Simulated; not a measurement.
Start from `CB(Cl)CN` and change one atom or group to get `C=CB(C)Cl`.

PBE0-D4/def2-TZVP geometries, multiplicity 1. Each molecule was computed in one conformer, which needn't be the lowest.

| property | `CB(Cl)CN` |
| --- | --- |
| HOMO–LUMO gap (PBE/def2-TZVPP) / eV | 3.69 |
| HOMO energy (PBE0/def2-TZVPP) / eV | -6.85 |
| HOMO energy (PBE/def2-TZVPP) / eV | -5.36 |
| LUMO energy (PBE0/def2-TZVPP) / eV | -0.68 |
| HOMO energy (ωB97M-V/def2-TZVPP) / eV | -9.26 |
| HOMO–LUMO gap (ωB97M-V/def2-TZVPP) / eV | 10.64 |

**Question.** What does the change do to each property? (An estimate is asked.)

**Answer.** Computed: 
| property | `C=CB(C)Cl` | shift |
| --- | --- | --- |
| HOMO–LUMO gap (PBE/def2-TZVPP) / eV | 4.23 | 0.54 |
| HOMO energy (PBE0/def2-TZVPP) / eV | -8.23 | -1.38 |
| HOMO energy (PBE/def2-TZVPP) / eV | -6.99 | -1.63 |
| LUMO energy (PBE0/def2-TZVPP) / eV | -1.82 | -1.14 |
| HOMO energy (ωB97M-V/def2-TZVPP) / eV | -10.45 | -1.19 |
| HOMO–LUMO gap (ωB97M-V/def2-TZVPP) / eV | 10.70 | 0.06 |

With PBE0 the HOMO falls by 1.38 eV and the LUMO falls by 1.14 eV, so the gap widens by about 0.24 eV. PBE moves the HOMO by -1.63 eV and ωB97M-V by -1.19 eV.

Positive LUMOs are unbound, so they and the gaps depend on the basis.

Wall times of runs on species here (11 to 12 atoms): PBE0-D4/def2-TZVPP single point (2 runs), 2.3 to 3.3 s each; B97M-V/def2-TZVPP single point, 8 s; PBE0-D4/def2-TZVP relaxation (2 runs), 44 to 82 s each; PBE0-D4/def2-TZVP vibrational analysis, 2 min. They ran on 4 threads of Arm Neoverse V1 or Arm Neoverse V2. The hosts were shared, so the times are rough. The program was a development build.
